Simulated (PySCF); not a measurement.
**Excitation energy of At⁺ by level of theory**

At⁺ [Xe] 4f14 5d10 6s2 6p4 (3P) → At⁺ [Xe] 4f14 5d10 6s2 6p3 6d1 (5D), as a difference of total energies. All numbers are calculated (PySCF 2.14, the spin-free X2C one-electron Hamiltonian (Gaussian nucleus), in x2c-TZVPPall with one added diffuse shell each of s, p, d, f type (12s8p7d4f, 99 functions)). Correlated levels: valence: [Xe] 4f14 5d10 frozen. The calculations carry no spin-orbit coupling.

```tsv
method	excitation energy (eV)
UHF	9.213
MP2 (valence)	9.617
SCS-MP2 (valence)	9.770
CCSD (valence)	9.701
CCSD(T) (valence)	9.715
```

Q: How much does correlation contribute at CCSD(T) (valence)?

A: 9.715 − (9.213) = 0.502 eV, measured against UHF.

Spin-orbit coupling is strong in these open shells (close to jj coupling). The scalar numbers leave it out and a first-order estimate fails, so it can dominate the gap to the real levels.

The promoted electron is Rydberg-like, and one or two diffuse shells describe it only roughly, which tends to raise the upper state.
